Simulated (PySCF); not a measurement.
## Energy profile

The step: CH₃BClF ([CH3][B]([F])[Cl]) → CH₂BF ([CH2][B][F]) + HCl; bonds formed: Cl2–H4; bonds broken: B1–Cl2, C3–H4 (atoms numbered as in the saddle structure below).

B1  (-0.621, -0.490, 0.097)
Cl2  (0.644, -0.698, -1.899)
C3  (-0.021, 0.677, 0.610)
H4  (1.001, -0.248, -0.641)
F5  (-1.249, -1.612, 0.159)
H6  (-0.093, 0.878, 1.675)
H7  (0.338, 1.493, -0.002)
(Å)

Electronic energies by CCSD(T) at an estimated basis limit (MP2 extrapolated from triple and quadruple zeta, plus CCSD(T) − MP2 in triple zeta), on PBE0-D4/def2-TZVP structures; CH₃BClF, singlet; no counterpoise correction. Computed with PySCF 2.14 with density fitting (its default auxiliary sets; JK sets also for MP2 and CCSD(T)) (basis: def2-TZVPP and def2-QZVPP); correlated methods freeze the cores. Extrapolation: Hartree–Fock as exp(−7.88 √X), correlation as X^−2.97.

**Question.** Give the profile in kcal/mol, counted from the start structure. (An estimate is asked for; the value comes from the calculation.)

**Answer.** The calculation gives:
```csv
point,kcal/mol
start structure,0.00
saddle,83.49
end structure,75.23
"separated: CH₂BF (linked as [CH2][B][F]; B1, C3, F5, H6, H7; singlet) + HCl (Cl2, H4; singlet)",79.74
```

No T1 diagnostic of these runs exceeds 0.014.

For scale, one of the runs: CCSD(T)/def2-TZVPP, 177 basis functions, launched by `OMP_NUM_THREADS=4 python run.py`. The run took 4.2 min on 4 CPU threads of an Arm Neoverse V1 (shared host), with 1.8 GiB of host memory at its peak.
